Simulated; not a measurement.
All-electron atom: W62+ in [He] 2s1.75 2p6 3s2 4f0.25 (fractional occupations, a model configuration). All-electron calculation, Dirac Kohn-Sham, PBE, spin-unpolarised, spherical densities, point nucleus; open shells fill j = l - 1/2 first. Program: a radial shooting solver on a logarithmic mesh with Libxc functionals.

Unscreened Slater integrals over Kohn-Sham orbitals (hartree). Large and small components are both included. Empty in this configuration: 4f7/2.

| integral | value |
|---|---|
| F0(4f5/2,4f5/2) | 3.2331 |
| F2(4f5/2,4f5/2) | 1.7972 |
| F4(4f5/2,4f5/2) | 1.1970 |
| F0(4f5/2,3s1/2) | 3.7446 |
| G3(4f5/2,3s1/2) | 1.2247 |
| F0(4f5/2,2p3/2) | 4.0322 |
| F2(4f5/2,2p3/2) | 0.55108 |
| G2(4f5/2,2p3/2) | 0.13699 |
| G4(4f5/2,2p3/2) | 0.089015 |
| F0(4f5/2,2p1/2) | 4.0356 |
| G2(4f5/2,2p1/2) | 0.10113 |
| F0(4f5/2,4f7/2) | 3.2207 |
| F2(4f5/2,4f7/2) | 1.7930 |
| F4(4f5/2,4f7/2) | 1.1948 |
| G2(4f5/2,4f7/2) | 1.7716 |
| G4(4f5/2,4f7/2) | 1.1811 |
| G6(4f5/2,4f7/2) | 0.87291 |
| F0(3s1/2,3s1/2) | 4.9215 |
| F0(3s1/2,2p3/2) | 6.4175 |
| G1(3s1/2,2p3/2) | 0.67031 |
| F0(3s1/2,2p1/2) | 6.5527 |
| G1(3s1/2,2p1/2) | 0.68712 |
| F0(3s1/2,4f7/2) | 3.7208 |
| G3(3s1/2,4f7/2) | 1.2143 |
| F0(2p3/2,2p3/2) | 12.967 |
| F2(2p3/2,2p3/2) | 6.1842 |
| F0(2p3/2,2p1/2) | 13.694 |
| G2(2p3/2,2p1/2) | 6.0240 |
| F0(2p3/2,4f7/2) | 3.9945 |
| F2(2p3/2,4f7/2) | 0.53455 |
| G2(2p3/2,4f7/2) | 0.13831 |
| G4(2p3/2,4f7/2) | 0.089858 |
| F0(2p1/2,2p1/2) | 14.603 |
| F0(2p1/2,4f7/2) | 3.9977 |
| G4(2p1/2,4f7/2) | 0.063007 |
| F0(4f7/2,4f7/2) | 3.2085 |
| F2(4f7/2,4f7/2) | 1.7891 |
| F4(4f7/2,4f7/2) | 1.1930 |
| F6(4f7/2,4f7/2) | 0.88177 |

The calculation behind this took 0.07 s of wall time on one thread (processor not recorded).
